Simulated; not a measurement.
CH$_{7}$BOSi (`BOC[SiH3]`) from Hartree–Fock to CCSD(T)

```xyz
11

B    -0.9846    1.8300    0.2195
O    -0.5788    0.6815    0.7788
C    -0.5220   -0.5402    0.0498
Si    1.2729   -1.1133   -0.1334
H    -0.9764    2.8014    0.9173
H    -1.3360    1.8511   -0.9311
H    -1.0987   -1.2889    0.6014
H    -0.9886   -0.4221   -0.9355
H     2.0399   -0.0939   -0.8950
H     1.8899   -1.3028    1.2033
H     1.2823   -2.4028   -0.8751
```

The species carries charge 0 and has multiplicity 1. The structure was optimised at the PBE0-D4/def2-TZVP level. It is one conformer, not always the lowest. Frozen core, restricted reference, the Gaussian-basis code of the program. CBS rows extrapolate triple and quadruple zeta; past MP2 they add the triple-zeta difference.

| basis | HF (Eh) | MP2 corr. |
| --- | --- | --- |
| def2-SVP | -430.23948 | -0.51456 |
| def2-TZVPP | -430.50675 | -0.64110 |
| def2-QZVPP | -430.52292 | -0.68679 |

(1) Estimate the CCSD correlation energy and the (T) correction in each basis where they were run (hartree).

Results:

(1) 
```tsv
basis	CCSD corr.	(T)
def2-SVP	-0.56929	-0.01499
def2-TZVPP	-0.68919	-0.02481
CBS(def2)	-0.76872	as TZ
```

Wall times of runs on this molecule (11 atoms): PBE0-D4/def2-SVP single point, 1.2 s; CCSD(T)/def2-SVP single point, 4.2 s; PBE0-D4/def2-TZVP relaxation, 38 s; CCSD(T)/def2-TZVPP single point, 7.7 min. They ran on 2 threads of Arm Neoverse V1. The hosts were shared, so the times are rough. The program was a development build.
